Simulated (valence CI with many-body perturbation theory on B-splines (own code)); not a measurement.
## Which ion has this spectrum?

A relativistic CI+MBPT calculation for an atom or ion with 31 electrons gives these levels (eV):

```
  J  Parity       E     g
1/2     odd     0.0  0.64
1/2    even   208.0  2.02
3/2     odd   914.3  1.32
3/2    even  1095.8  1.61
5/2    even  1111.9  1.32
3/2    even  1131.2  1.02
1/2    even  1134.4  1.30
3/2    even  1218.8  0.80
3/2     odd  1338.4  1.30
5/2    even  1380.9  1.19
3/2     odd  1384.7  0.51
5/2     odd  1400.5  1.01
1/2     odd  1423.6  0.42
3/2     odd  1428.6  1.23
```

The energies are calculated, and their last digits are not significant.

Question: Which is it?
A. Hs77+
B. Cn81+
C. Ds79+
D. Rg80+

Answer: D. Rg80+, ground level (4s^2 4p1/2) J=1/2.

Time and hardware: the calculation behind this took 2 min of wall time on one thread of Arm Neoverse V1. The host was shared with other jobs.
